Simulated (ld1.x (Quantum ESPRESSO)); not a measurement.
# Configuration tests for copper (Cu) (PAW)

| Item | Value |
| --- | --- |
| Element | copper |
| Generator | ld1.x (Quantum ESPRESSO) 7.5 |
| Type | PAW |
| Functional | PBEsol |
| Relativity | scalar-relativistic |
| Frozen core | [Ar] |
| Valence charge | 11 |
| Reference configuration | 3d10 4s0.5 4p0.5 |
| Partial waves | 4s (bound): rcut 2.10, rcutus 2.25 bohr; 4s channel at 0.45 Ry: rcut 2.10, rcutus 2.25 bohr; 4p (bound): rcut 2.25, rcutus 3.15 bohr; 4p channel at 4.1 Ry: rcut 2.25, rcutus 3.15 bohr; 3d (bound): rcut 1.55, rcutus 1.75 bohr; 3d channel at 0.2 Ry: rcut 1.55, rcutus 1.75 bohr |
| Local potential | all-electron potential smoothed inside 1.35 bohr (lloc = -1) |
| Core correction | Bessel-smoothed model core, default radius (core density twice the valence density) |
| Augmentation charge | PSQ, inside the norm-conserving radii |

Energies are relative to the spin-unpolarised reference configuration 3d10 4s0.5 4p0.5; without spin polarisation the order of configurations can differ from experiment.

```tsv
valence configuration	charge	ΔE all-electron (eV)	error AE − PS (meV)
3d10 4s1 4p0	0	-2.035	-0.2
3d10 4s0 4p0	+1	6.068	-4.6
3d9 4s0 4p0	+2	27.381	-63
3d10 4s0.5 4p0	+0.5	1.119	-0.4
3d9 4s2 4p0	0	-0.050	-21
3d9 4s1 4p1	0	4.828	-51
3d9 4s1 4p0	+1	9.570	-44
```

Levels in the configuration 3d9 4s2 4p0:

```tsv
level	all-electron (eV)	pseudo (eV)
3d	-9.546	-9.464
4s	-5.831	-5.852
```

The calculation behind this took 2.1 s on one thread (processor not recorded).
